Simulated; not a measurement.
Consider the redistribution: `OBB[SiH3]` + `B[SiH2]C` → `B[SiH2][SiH3]` + `CBBO`.

Isolated molecules relaxed with PBE0-D4/def2-TZVP; ΔE leaves out vibrations. CCSD(T)/CBS is the MP2 limit (def2-TZVPP, def2-QZVPP) plus CCSD(T) − MP2 in def2-TZVPP, frozen cores. DFT in def2-TZVPP. Each species was taken in one conformer, which may not be the lowest.

```csv
level,ΔE (kJ/mol),difference from CCSD(T)/CBS
revPBE-D4,-31.2,-7.9
BLYP-D4,-27.6,-4.3
ωB97M-V,-22.7,0.6
revPBE,-30.8,-7.5
r2SCANh,-27.8,-4.5
CCSD/def2-SVP,-24.2,-0.9
CCSD/def2-TZVPP,-21.2,2.1
HF/def2-QZVPP,-14.6,8.7
HF/CBS(def2),-14.6,8.7
CCSD/CBS(def2),-21.5,1.8
CCSD(T)/CBS,-23.3,0
```

Largest T1 diagnostic among the species: 0.014.

Leaving LDA and LC-ωPBE aside and taking each functional with its dispersion term where it has one, the values, not all of them listed here, spread over 9.9 kJ/mol, from PBE-D4 to ωB97M-V. From BLYP to BHLYP (50 % exact exchange), in def2-TZVPP and without D4, ΔE moves by +5.2 kJ/mol. In def2-TZVPP, CCSD(T) changes the Hartree–Fock value by −8.2 kJ/mol (the triples alone add −1.8 kJ/mol) and MP2 changes it by −8.5 kJ/mol.

CCSD(T)/CBS has its own doubt, a few kJ/mol and more with outer-core shells, so smaller differences from it don't rank the levels.

Wall-clock times of runs on species here (10 atoms): revPBE-D4/def2-TZVPP single point (4 runs), 1.9 to 2.4 s each; PBE0-D4/def2-TZVP vibrational analysis (4 runs), 82 s to 2.2 min each. They ran on 2 threads of Arm Neoverse V1 or Arm Neoverse V2. The hosts were shared, and the program was a development build.
